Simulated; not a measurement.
Reaction (cleavage of the Sn–Si bond): `S[SiH2][SnH3]` + `CC(=O)O` → `CC(=O)[O][SnH3]` + `[SiH3]S`

Program: an electronic-structure code. Geometries: PBE0-D4/def2-TZVP. ΔE: electronic, gas phase. CCSD(T)/CBS is the MP2 limit (def2-TZVPP, def2-QZVPP) plus CCSD(T) − MP2 in def2-TZVPP, frozen cores. DFT in def2-TZVPP. B3LYP here is the variant with VWN-RPA as its local correlation; programs differ in this. HSE06 is defined as in plane-wave codes. Elements past krypton have def2 core potentials. For Sn outer-core shells are correlated without core-valence functions, which leaves a few kJ/mol of doubt a bond. One conformer a species, not always the lowest. Close contacts that the SMILES don't draw, and that count in the energies: Sn···O 2.65 Å in `CC(=O)[O][SnH3]`.

`S[SiH2][SnH3]`:

Cartesian coordinates in Å:
```
S -0.135 -1.574 -1.967
Si -0.769 0.164 -0.883
Sn 0.409 0.311 1.390
H 1.176 -1.290 -1.890
H -0.545 1.407 -1.670
H -2.232 -0.028 -0.714
H 2.098 0.209 1.151
H 0.069 1.782 2.189
H -0.071 -0.982 2.394
```

`CC(=O)O`:

Cartesian coordinates in Å:
```
C -0.876 0.055 -0.390
C 0.510 -0.276 0.064
O 1.149 -1.237 -0.266
O 0.988 0.650 0.916
H -1.540 0.124 0.473
H -0.880 1.030 -0.881
H -1.229 -0.711 -1.074
H 1.879 0.365 1.159
```

`CC(=O)[O][SnH3]`:

Cartesian coordinates in Å:
```
C -0.048 -2.021 0.376
C 0.215 -0.559 0.189
O 1.271 -0.016 0.475
O -0.778 0.127 -0.314
Sn -0.103 2.063 -0.440
H -0.309 -2.469 -0.584
H -0.905 -2.153 1.038
H 0.828 -2.511 0.793
H 1.179 2.156 -1.546
H -1.541 2.709 -1.101
H 0.191 2.674 1.114
```

`[SiH3]S`:

```xyz
6

Si   -0.059    0.438   -0.289
S    -0.467   -1.556    0.364
H    -0.260    1.423    0.803
H    -1.031    0.686   -1.380
H     1.327    0.571   -0.805
H     0.490   -1.562    1.307
```

```json
{"level": "LDA (SPW92)", "ΔE (kcal/mol)": "-0.3", "difference from CCSD(T)/CBS": "4.7"}
{"level": "PBE-D4", "ΔE (kcal/mol)": "-1.1", "difference from CCSD(T)/CBS": "3.9"}
{"level": "revPBE-D4", "ΔE (kcal/mol)": "-2.2", "difference from CCSD(T)/CBS": "2.8"}
{"level": "BLYP-D4", "ΔE (kcal/mol)": "-4.4", "difference from CCSD(T)/CBS": "0.6"}
{"level": "r2SCAN-D4", "ΔE (kcal/mol)": "-3.9", "difference from CCSD(T)/CBS": "1.1"}
{"level": "B97M-V", "ΔE (kcal/mol)": "-6.1", "difference from CCSD(T)/CBS": "-1.1"}
{"level": "PBE0-D4", "ΔE (kcal/mol)": "-0.8", "difference from CCSD(T)/CBS": "4.2"}
{"level": "B3LYP-D4", "ΔE (kcal/mol)": "-3.8", "difference from CCSD(T)/CBS": "1.2"}
{"level": "r2SCANh-D4", "ΔE (kcal/mol)": "-3.4", "difference from CCSD(T)/CBS": "1.6"}
{"level": "r2SCAN0-D4", "ΔE (kcal/mol)": "-2.8", "difference from CCSD(T)/CBS": "2.2"}
{"level": "BHLYP-D4", "ΔE (kcal/mol)": "-4.1", "difference from CCSD(T)/CBS": "0.9"}
{"level": "CAM-B3LYP-D4", "ΔE (kcal/mol)": "-4.9", "difference from CCSD(T)/CBS": "0.1"}
{"level": "ωB97X-V", "ΔE (kcal/mol)": "-4.9", "difference from CCSD(T)/CBS": "0.1"}
{"level": "ωB97M-V", "ΔE (kcal/mol)": "-4.4", "difference from CCSD(T)/CBS": "0.6"}
{"level": "PBE-QIDH", "ΔE (kcal/mol)": "-2.9", "difference from CCSD(T)/CBS": "2.1"}
{"level": "PBE", "ΔE (kcal/mol)": "-1.0", "difference from CCSD(T)/CBS": "4.0"}
{"level": "revPBE", "ΔE (kcal/mol)": "-0.8", "difference from CCSD(T)/CBS": "4.2"}
{"level": "BLYP", "ΔE (kcal/mol)": "-4.0", "difference from CCSD(T)/CBS": "1.0"}
{"level": "r2SCAN", "ΔE (kcal/mol)": "-3.9", "difference from CCSD(T)/CBS": "1.1"}
{"level": "PBE0", "ΔE (kcal/mol)": "-0.8", "difference from CCSD(T)/CBS": "4.2"}
{"level": "B3LYP", "ΔE (kcal/mol)": "-3.7", "difference from CCSD(T)/CBS": "1.3"}
{"level": "r2SCANh", "ΔE (kcal/mol)": "-3.4", "difference from CCSD(T)/CBS": "1.6"}
{"level": "r2SCAN0", "ΔE (kcal/mol)": "-2.7", "difference from CCSD(T)/CBS": "2.3"}
{"level": "HSE06", "ΔE (kcal/mol)": "-0.7", "difference from CCSD(T)/CBS": "4.3"}
{"level": "BHLYP", "ΔE (kcal/mol)": "-4.6", "difference from CCSD(T)/CBS": "0.4"}
{"level": "CAM-B3LYP", "ΔE (kcal/mol)": "-4.9", "difference from CCSD(T)/CBS": "0.1"}
{"level": "LC-ωPBE", "ΔE (kcal/mol)": "-3.2", "difference from CCSD(T)/CBS": "1.8"}
{"level": "RPA@PBE/def2-TZVPP", "ΔE (kcal/mol)": "-6.6", "difference from CCSD(T)/CBS": "-1.6"}
{"level": "MP2/def2-SVP", "ΔE (kcal/mol)": "-6.3", "difference from CCSD(T)/CBS": "-1.3"}
{"level": "CCSD/def2-SVP", "ΔE (kcal/mol)": "-4.9", "difference from CCSD(T)/CBS": "0.1"}
{"level": "CCSD(T)/def2-SVP", "ΔE (kcal/mol)": "-5.4", "difference from CCSD(T)/CBS": "-0.4"}
{"level": "HF/def2-TZVPP", "ΔE (kcal/mol)": "-6.3", "difference from CCSD(T)/CBS": "-1.3"}
{"level": "MP2/def2-TZVPP", "ΔE (kcal/mol)": "-4.9", "difference from CCSD(T)/CBS": "0.1"}
{"level": "SCS-MP2/def2-TZVPP", "ΔE (kcal/mol)": "-6.2", "difference from CCSD(T)/CBS": "-1.2"}
{"level": "CCSD/def2-TZVPP", "ΔE (kcal/mol)": "-4.5", "difference from CCSD(T)/CBS": "0.5"}
{"level": "CCSD(T)/def2-TZVPP", "ΔE (kcal/mol)": "-4.9", "difference from CCSD(T)/CBS": "0.1"}
{"level": "HF/def2-QZVPP", "ΔE (kcal/mol)": "-6.9", "difference from CCSD(T)/CBS": "-1.9"}
{"level": "SCS-MP2/def2-QZVPP", "ΔE (kcal/mol)": "-6.4", "difference from CCSD(T)/CBS": "-1.4"}
{"level": "HF/CBS(def2)", "ΔE (kcal/mol)": "-7.0", "difference from CCSD(T)/CBS": "-2.0"}
{"level": "CCSD/CBS(def2)", "ΔE (kcal/mol)": "-4.5", "difference from CCSD(T)/CBS": "0.5"}
{"level": "CCSD(T)/CBS", "ΔE (kcal/mol)": "-5.0", "difference from CCSD(T)/CBS": "0"}
```

Largest T1 diagnostic among the species: 0.016.

In def2-TZVPP, CCSD(T) changes the Hartree–Fock value by +1.3 kcal/mol (the triples alone add −0.4 kcal/mol) and MP2 changes it by +1.3 kcal/mol. Leaving LDA and LC-ωPBE aside and taking each functional with its dispersion term where it has one, the values, not all of them listed here, spread over 5.4 kcal/mol, from B97M-V to HSE06-D4. From r2SCAN to r2SCAN0 (25 % exact exchange), in def2-TZVPP and without D4, ΔE moves by +1.2 kcal/mol.

CCSD(T)/CBS has its own doubt, a few kJ/mol and more with outer-core shells, so smaller differences from it don't rank the levels.

Wall times of runs on species here (6 to 11 atoms): BLYP-D4/def2-TZVPP single point (4 runs), 0.9 to 3 s each; BHLYP-D4/def2-TZVPP single point (4 runs), 1.1 to 4.4 s each; LC-wPBE/def2-TZVPP single point (2 runs), 2.5 to 3.8 s each; r2SCANh-D4/def2-TZVPP single point (4 runs), 1.6 to 8 s each; wB97M-V/def2-TZVPP single point (4 runs), 3.6 to 18 s each; PBE0-D4/def2-TZVP vibrational analysis (4 runs), 28 s to 2.7 min each. They ran on 2 to 4 threads of Arm Neoverse V1 or Arm Neoverse V2 (where recorded). Some hosts were shared, so the times are rough. The program was a development build.
